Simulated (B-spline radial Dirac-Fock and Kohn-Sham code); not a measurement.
Auger decay of the L1 hole in Fm³⁺

System: fermium as Fm³⁺, [Rn] 5f11, inside a Watson sphere of charge -3 and radius 2.2 Å (a model of the Madelung potential; inside it an electron's potential energy is raised by 19.6 eV).

Model: a relativistic independent-particle model: LDA orbitals of the hole state, radiative multipoles to third order, Auger rates from the Coulomb interaction with a continuum orbital, Dirac-Fock energies. Program: an atomic code on a B-spline grid. Kinetic energies are configuration averages from the vacuum level; the two-hole energies are estimated from single-hole states.

```
transition  kinetic energy (eV)  width (meV)  share (%)
   L1-L2N6                    –          195        1.4
   L1-L2N7                    –          261        1.9
   L1-L3M3               1154.0          410        3.0
   L1-L3M4               1789.9         3350       24.5
   L1-L3M5               2064.6         3940       28.7
   L1-L3N1               4678.8          252        1.8
   L1-L3N4               5570.3          568        4.1
   L1-L3N5               5640.8          653        4.8
   L1-L3N6                    –          326        2.4
   L1-L3N7                    –          382        2.8
   L1-L3O5               6537.0          134        1.0
   L1-M1M2              13472.0          197        1.4
   L1-M1M3              14851.8          258        1.9
   L1-M1M4              15492.0          183        1.3
   L1-M1M5              15755.2          208        1.5
   L1-M4M5              18204.6          272        2.0
```

A dash stands for an energy that rests on an unreliable hole state.

Coster-Kronig rates are the weakest part of this model and often come out 1.5 to 2.5 times too large. The listed channels hold 85 % of the non-radiative rate. Summed by principal shells, of 13.7 eV in all: LLM 56.2 %, LLN 20.8 %, LMM 10.5 %, LLO 5.3 %, LMN 4.8 %, LMO 1.1 %.

Values without a named source are computed, but for edge energies of neutral atoms, which are taken from tables.
